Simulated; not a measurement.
All-electron atom: Pa3+ in [Rn] 6f2 (not the ground configuration). Calculated with a radial shooting solver on a logarithmic mesh with Libxc functionals: Dirac Kohn-Sham, exchange-only B88, spin-unpolarised, spherical densities, finite nucleus; open shells fill j = l - 1/2 first; Fermi nuclear charge, rms radius 5.6995 fm.

X-ray form factor f0, the Fourier transform of the density (f0(0) = 88):

| sin(theta)/lambda (1/angstrom) | f0 (electrons) |
|---|---|
| 0.05 | 86.558 |
| 0.1 | 83.292 |
| 0.15 | 79.559 |
| 0.2 | 75.669 |
| 0.25 | 71.680 |
| 0.3 | 67.773 |
| 0.4 | 60.755 |
| 0.5 | 54.861 |
| 0.6 | 49.776 |
| 0.8 | 41.366 |
| 1 | 34.915 |
| 1.25 | 28.742 |
| 1.5 | 23.903 |
| 2 | 17.452 |

The calculation behind this needed 0.19 s of wall time on one thread of Arm Neoverse V2. The host was shared with other jobs.
